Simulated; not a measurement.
Basis-set extrapolation for CH6AlBO, SMILES `BO[CH2][AlH2]` (PBE0-D4/def2-TZVP geometry, frozen core). Multiplicity 1, RHF reference.

```tsv
	def2-TZVPP	def2-QZVPP
HF	-382.888858	-382.903129
MP2 correlation	-0.592811	-0.635258
CCSD(T) correlation	-0.657307	not run
```

Energies in hartree. Use E(X) = E(∞) + A·exp(−7.88·√X) for Hartree–Fock and E(X) = E(∞) + B·X^(−2.97) for correlation, with X = 3 and 4, and add CCSD(T) minus MP2 of the smaller set to the MP2 limit.

Task: What is the CCSD(T) energy at the basis-set limit?

Result: HF limit: -382.903129 + (-0.014271) × 0.13774 = -382.90509. MP2 limit: -0.635258 + (-0.042447) × 0.74074 = -0.66670. Higher-order term: -0.657307 − (-0.592811) = -0.06450. Total: -383.63629 hartree, 236.6 kJ/mol below CCSD(T)/def2-TZVPP.

Wall times of runs on this molecule (10 atoms): PBE0-D4/def2-TZVPP single point, 4 s; PBE0-D4/def2-TZVP vibrational analysis, 2.4 min. They ran on 2 threads of Intel Xeon Platinum 8259CL. The hosts were shared, and the program was a development build.
